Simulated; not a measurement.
Values are calculated unless marked as measured or tabulated.
Species: the chromium ion Cr3+. Configuration: [Ar] 3d3. Level of theory: scalar-relativistic Kohn-Sham, exchange-only B88, spin-polarised, spherical densities, finite nucleus; open shells are filled with parallel spins first; Fermi nuclear charge, rms radius 3.6452 fm (a radial shooting solver on a logarithmic mesh with Libxc functionals).

Normalised radial functions P(r) = r R(r), r in bohr:

```
   r/bohr * 2p up, o 3s up (the largest magnitude, 1.88, reaches the edge; | marks zero, & curves that meet)
 0.003528                             *o
 0.004593                             * o
 0.005934                             * o
 0.007726                             * o
 0.009981                             |* o
    0.013                             |*  o
  0.01692                             |*  o
  0.02186                             | *  o
  0.02846                             |   *o
  0.03677                             |    &
  0.04788                             |   o   *
  0.06185                             |  o       *
  0.08053                             o               *
   0.1049                          o  |                   *
   0.1355                       o     |                       *
   0.1764                    o        |                          *
   0.2278                    o        |                          *
   0.2967                        o    |                      *
   0.3832                             | o              *
    0.499                             |         &
   0.6498                             |    *          o
   0.8394                             | *              o
    1.093                             *            o
    1.412                             *       o
    1.838                             *  o
    2.375                             *o
    3.092                             &
    4.026                             &
    5.201                             &
    6.773                             &
```

2p up: eigenvalue -600.28 eV, 0 radial nodes, <r> = 0.260 bohr, 90 % of the charge inside 0.427 bohr. 3s up: eigenvalue -112.86 eV, 2 radial nodes at r = 0.0831, 0.360 bohr, <r> = 0.888 bohr, 90 % of the charge inside 1.33 bohr.

Timing: the calculation behind this took 0.16 s (wall time) on one thread of Arm Neoverse V2. The host was shared with other jobs, which can slow a run.
